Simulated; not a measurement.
Values are calculated unless marked as measured or tabulated.
Tm, configuration [Xe] 4f13 6s2. Level of theory: scalar-relativistic Kohn-Sham, PBEsol, spin-unpolarised, spherical densities, point nucleus (a radial shooting solver on a logarithmic mesh with Libxc functionals).

Unscreened Slater integrals over Kohn-Sham orbitals (eV).

| integral | value |
|---|---|
| F0(4f,4f) | 32.110 |
| F2(4f,4f) | 14.769 |
| F4(4f,4f) | 9.1795 |
| F6(4f,4f) | 6.5807 |
| F0(4f,6s) | 8.1559 |
| G3(4f,6s) | 0.26068 |
| F0(4f,5p) | 19.979 |
| F2(4f,5p) | 6.7062 |
| G2(4f,5p) | 3.6508 |
| G4(4f,5p) | 2.7512 |
| F0(4f,5s) | 22.908 |
| G3(4f,5s) | 4.3206 |
| F0(6s,6s) | 6.2180 |
| F0(6s,5p) | 7.8611 |
| G1(6s,5p) | 0.53607 |
| F0(6s,5s) | 7.9714 |
| G0(6s,5s) | 0.26305 |
| F0(5p,5p) | 16.666 |
| F2(5p,5p) | 8.9029 |
| F0(5p,5s) | 18.044 |
| G1(5p,5s) | 11.897 |
| F0(5s,5s) | 19.911 |

Derived for the open shells (J is the average intra-shell exchange parameter used in DFT+U). 4f: F4/F2 = 0.622, F6/F2 = 0.446, J = (286 F2 + 195 F4 + 250 F6)/6435 = 1.190 eV.

Run time: the calculation behind this took 0.5 s of wall time on one thread (processor not recorded).
